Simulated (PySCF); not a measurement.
Constitutional and geometric isomers with formula C2H7BO. Isolated molecules, 0 K electronic values unless said otherwise. One relaxed conformer stands for each flexible species; it need not be the lowest. Strings in code marks are SMILES.

The S1 excitation (TDA) from two functionals at the same geometries (PBE0-D4/def2-TZVP), both in PySCF: PBE-D3(BJ)/def2-TZVP and PBE0-D4/def2-TZVP. Excitations are Tamm–Dancoff values on a coarser integration grid. The basis has no diffuse functions, so Rydberg states are missing or too high.

```csv
species,PBE0-D4/def2-TZVP (eV)
`B[C@@H](C)O`,4.79
"`CBCO` (C–B–C–O torsion -179°, B–C–O–H torsion -1°)",5.59
"`CCBO` (C–C–B–O torsion 0°, C–B–O–H torsion 0°)",6.77
`CBOC` (C–B–O–C torsion 180°),6.75
```

Task: What does PBE-D3(BJ)/def2-TZVP give for each?

Result: 
- `B[C@@H](C)O`: 3.64
- `CBCO` (C–B–C–O torsion -179°, B–C–O–H torsion -1°): 4.29
- `CCBO` (C–C–B–O torsion 0°, C–B–O–H torsion 0°): 6.34
- `CBOC` (C–B–O–C torsion 180°): 6.32
Over these rows, drawn at random from the members with no instability flagged (it was tested for open shells, ions and some series alone), PBE minus PBE0-D4: mean -0.82 eV, from -1.29 eV to -0.43 eV.
